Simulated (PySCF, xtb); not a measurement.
Al(Me)(OH)(PH2) (CH6AlOP), SMILES [Al]([OH])([CH3])[PH2]. One conformer was computed; it need not be the lowest.

Harmonic wavenumbers (cm⁻¹) from GFN2-xTB run with xtb at its own minimum, in rising order: 78, 93, 107, 147, 179, 376, 412, 484, 490, 514, 573, 593, 626, 884, 1130, 1290, 1454, 1458, 2183, 2263, 2940, 2949, 2962, 3764.

**Question.** What does PBE-D3(BJ)/def2-SVP in PySCF 2.14.0 give at its own minimum? (An estimate is asked for; the answer gives what the named calculation found.)

**Answer.** 28, 80, 128, 174, 191, 367, 374, 494, 538, 586, 635, 641, 683, 844, 1044, 1159, 1375, 1375, 2303, 2322, 2967, 3059, 3079, 3813. Paired by order, the mean absolute difference is 57 cm⁻¹ and the zero-point energies are 40.0 and 40.4 kcal/mol.
